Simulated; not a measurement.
Results at the PBE0-D4/def2-TZVP geometry: size of the dipole moment (ωB97M-V/def2-TZVPP) 0.14 D; size of the dipole moment (PBE/def2-TZVPP) 0.18 D; LUMO energy (PBE0/def2-TZVPP) -1.85 eV.

Each molecule was computed in one conformer, which needn't be the lowest.

Task: Which molecule gave them?
A. `FB(F)[Si](Cl)(Cl)Cl`
B. `COBS`
C. `CBN([SiH3])[SiH3]`
D. `COB(N)N`

Result: A. The others give `COB(N)N`: 1.50, 1.46, 0.90; `COBS`: 2.07, 1.92, -0.01; `CBN([SiH3])[SiH3]`: 0.38, 0.40, -0.19.

Wall times of runs on species here: PBE0-D4/def2-TZVP vibrational analysis (4 runs), 1.8 to 4.8 min each. They ran on 2 to 4 threads of AMD EPYC 7R13 or Arm Neoverse V2 (where recorded), plus one NVIDIA H100 GPU for one of the runs. Some shared hosts and GPUs; development build.
